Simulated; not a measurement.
`CC(F)C(F)(F)CF` + H–F → `CC(F)F` + `FCC(F)F`  (substitution at a C–C bond)

Isolated molecules relaxed with PBE0-D4/def2-TZVP; ΔE leaves out vibrations. CCSD(T)/CBS is the MP2 limit (def2-TZVPP, def2-QZVPP) plus CCSD(T) − MP2 in def2-TZVPP, frozen cores. This one scheme is used for every species. DFT in def2-TZVPP. Each species was taken in one conformer, which may not be the lowest.

(1) Is it downhill or uphill in electronic energy at CCSD(T)/CBS, and by how much? (Best estimate.)

(2) What do these levels give: ωB97X-V, PBE-QIDH, r2SCAN, CAM-B3LYP, HF/def2-TZVPP, HF/CBS(def2)? (Best estimate.)

Largest T1 diagnostic among the species: 0.011.

Results:

(1) The calculation gave: Uphill: ΔE = +31.3 kJ/mol.

(2) The calculation gave: ωB97X-V 18.0, PBE-QIDH 21.8, r2SCAN 14.5, CAM-B3LYP 6.9, HF/def2-TZVPP -4.6, HF/CBS(def2) -5.1 kJ/mol.

The D4 term adds +12.3 kJ/mol with B3LYP and +7.0 kJ/mol with PBE0; it sums over pairs of atoms, weighted by their polarisabilities, and B3LYP, whose exchange is more repulsive, gets the larger term. In def2-TZVPP, CCSD(T) changes the Hartree–Fock value by +30.9 kJ/mol (the triples alone add +3.3 kJ/mol) and MP2 changes it by +36.7 kJ/mol.

B3LYP here is the variant with VWN-RPA as its local correlation; programs differ in this.

Wall times of runs on species here (2 to 8 atoms): CCSD(T)/def2-QZVPP single point, 0.75 s; PBE0-D4/def2-TZVP vibrational analysis (3 runs), 1.2 to 87 s each. They ran on 2 threads (processor not recorded). The program was a development build.
